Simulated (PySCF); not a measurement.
Several molecules and their computed UV-vis stick spectra, shuffled. The calculation used PySCF 2.14.0, density-fitted response routines, TDDFT PBE0/def2-SVPD, vertical, gas phase, core orbitals frozen in the response. Geometries: PBE0-D3(BJ)/def2-SVP; one conformer of each isolated species. Triplets are in the Tamm–Dancoff approximation. Atoms past krypton carry core potentials; spin–orbit coupling is left out.

A. `C1=Cc2ccccc2CC1`
B. `CC#[N+][BH2-]Cl`
C. `C[CH2][Zr]([CH2]C)([O]C)[O]C`
D. `CCPC1CC1`
E. `F[SiH2]O[SiH2][SiH3]`

Lowest singlet levels (six at most, fewer where fewer were computed) with oscillator strengths:

1. 265 nm (f 0.202); 258 nm (f 0.005); 216 nm (f 0.296); 206 nm (f 0.004); 196 nm (f 0.201); 195 nm (f 0.080); T1 3.07 eV
2. 262 nm (f 0.000); 241 nm (f 0.046); 228 nm (f 0.014); 218 nm (f 0.001); 210 nm (f 0.000); 188 nm (f 0.004); T1 4.59 eV
3. 205 nm (f 0.046); 200 nm (f 0.068); 185 nm (f 0.010); 180 nm (f 0.039); 175 nm (f 0.026); 167 nm (f 0.075); T1 5.08 eV
4. 194 nm (f 0.018); 176 nm (f 0.001); 172 nm (f 0.022); 170 nm (f 0.019); 165 nm (f 0.126); 160 nm (f 0.055)
5. 284 nm (f 0.002); 260 nm (f 0.009); 245 nm (f 0.000); 238 nm (f 0.000); 226 nm (f 0.008); 223 nm (f 0.001); T1 4.03 eV

Question: Match each spectrum to its molecule.

Answer: 1 = A, 2 = B, 3 = D, 4 = E, 5 = C.
- A: S1 at 4.68 eV, HOMO→LUMO (92%); Löwdin shares by element: HOMO carbon 59% or more (atoms not listed hold the other 41%); LUMO carbon 58% or more (atoms not listed hold the other 42%); HOMO -6.23 and LUMO -0.90 eV.
- B: S1 at 4.73 eV, HOMO→LUMO (99%); Löwdin shares by element: HOMO chlorine 60%, boron 18%, hydrogen 18% or more; LUMO carbon 46%, nitrogen 33%, hydrogen 6% or more; HOMO -7.03 and LUMO -1.10 eV.
- C: S1 at 4.36 eV, HOMO→LUMO (97%); for S1 the Löwdin share of zirconium is 24% in HOMO and 65% in LUMO; HOMO -6.50 and LUMO -0.38 eV.
- D: S1 at 6.05 eV, HOMO→LUMO (91%); Löwdin shares by element: HOMO phosphorus 58%, carbon 28% or more; LUMO carbon 27% or more, phosphorus 20%, hydrogen 9% or more (atoms not listed hold the other 43%); HOMO -6.56 and LUMO 0.56 eV.
- E: S1 at 6.38 eV, HOMO→LUMO (98%); Löwdin shares by element: HOMO silicon 60% or more, oxygen 14%, hydrogen 6% or more (atoms not listed hold the other 20%); LUMO silicon 57%, oxygen 11% (atoms not listed hold the other 32%); HOMO -8.12 and LUMO -0.44 eV.
A and B have S1 within 0.06 eV of each other; their strongest listed levels stand at 5.74 eV (f 0.296) and 5.15 eV (f 0.046).

Time and hardware: 5 timed runs behind this (TDDFT PBE0/def2-SVPD; inputs of 10 to 25 atoms) needed 29 s to 5.2 min of wall time each (median 68 s), on one thread of AMD EPYC or Intel Xeon Platinum 8488C (where recorded). Some hosts were shared with other jobs.
